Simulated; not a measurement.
Reactions of `CO[SiH]1[CH2][Al]1[F]`.

Gas-phase electronic energies from the program, PBE0-D4/def2-TZVP geometries. CCSD(T)/CBS is the MP2 limit (def2-TZVPP, def2-QZVPP) plus CCSD(T) − MP2 in def2-TZVPP, frozen cores. This one scheme is used for every species, atoms too. For atomizations the MP2-based limit and the directly extrapolated one differ by several kJ/mol either way, and by 10 to 25 for some Ge, Se and Sn compounds, so smaller differences from it don't rank the levels. Functionals use def2-TZVPP. Open shells (•) are unrestricted, without spin–orbit coupling. Spin–orbit coupling would lower the free atoms: a little for Al, C, F, O, Si. Each species was taken in one conformer, which may not be the lowest.

```
                                                       reaction  CCSD(T)/CBS(def2) (eV)
       `CO[SiH]1[CH2][Al]1[F]` → `[F][Al]1[CH2][SiH2]1` + `C=O`                       ?
`CO[SiH]1[CH2][Al]1[F]` + HCl → `[F][Al]1[CH2][SiH]1Cl` + CH₃OH                   -0.08
    `CO[SiH]1[CH2][Al]1[F]` → Al• + 2 C• + F• + 6 H• + O• + Si•                   46.14
  `CO[SiH]1[CH2][Al]1[F]` + H₂ → `[F][Al]1[CH2][SiH2]1` + CH₃OH                    0.75
```

(1) Fill in the missing values. (Estimate.)

Largest T1 diagnostic: 0.018, for Al•.

Results:

(1) Computed: `CO[SiH]1[CH2][Al]1[F]` → `[F][Al]1[CH2][SiH2]1` + `C=O`: +2.05 eV.

Wall-clock times of runs on species here (2 to 12 atoms): PBE0-D4/def2-TZVPP single point (7 runs), 0.05 to 6 s each; PBE0-D4/def2-TZVP vibrational analysis (7 runs), 0.15 s to 4.7 min each. They ran on 2 to 4 threads of various AMD EPYC, Arm Neoverse and Intel Xeon processors (where recorded). Some hosts were shared, and the program was a development build.
